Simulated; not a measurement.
The manganese ion Mn+, configuration [Ar] 3d5 4f1 (not the ground configuration). Calculated with a radial shooting solver on a logarithmic mesh with Libxc functionals: scalar-relativistic Kohn-Sham, PBEsol, spin-polarised, spherical densities, point nucleus; open shells are filled with parallel spins first.

Normalised radial functions P(r) = r R(r), r in bohr:

r	3s down	3d down	4s up
0.004273	0.1116	0.0000	0.0373
0.006741	0.1638	0.0000	0.0547
0.01055	0.2298	0.0001	0.0767
0.01665	0.3038	0.0005	0.1014
0.02627	0.3571	0.0019	0.1191
0.04111	0.3324	0.0063	0.1107
0.06486	0.1481	0.0207	0.0486
0.1015	-0.2183	0.0608	-0.0741
0.1602	-0.5916	0.1610	-0.1969
0.2507	-0.5014	0.3547	-0.1579
0.3955	0.3092	0.6344	0.1237
0.6241	1.1296	0.8614	0.3461
0.9768	1.0189	0.8528	0.0785
1.541	0.3825	0.6120	-0.4961
2.412	0.0549	0.3116	-0.6960
3.806	0.0018	0.0893	-0.3718
5.957	0.0000	0.0119	-0.0761
9.398	0.0000	0.0004	-0.0037
14.83	0.0000	0.0000	0.0000
23.21	0.0000	0.0000	0.0000

3s down: eigenvalue -96.309 eV, 2 radial nodes at r = 0.0795, 0.343 bohr, <r> = 0.855 bohr, 90 % of the charge inside 1.28 bohr. 3d down (empty): eigenvalue -17.486 eV, 0 radial nodes, <r> = 1.19 bohr, 90 % of the charge inside 2.07 bohr. 4s up (empty): eigenvalue -16.495 eV, 3 radial nodes at r = 0.0792, 0.334, 1.04 bohr, <r> = 2.57 bohr, 90 % of the charge inside 3.79 bohr.

Cost: the calculation behind this took 0.23 s of wall time on one thread (processor not recorded).
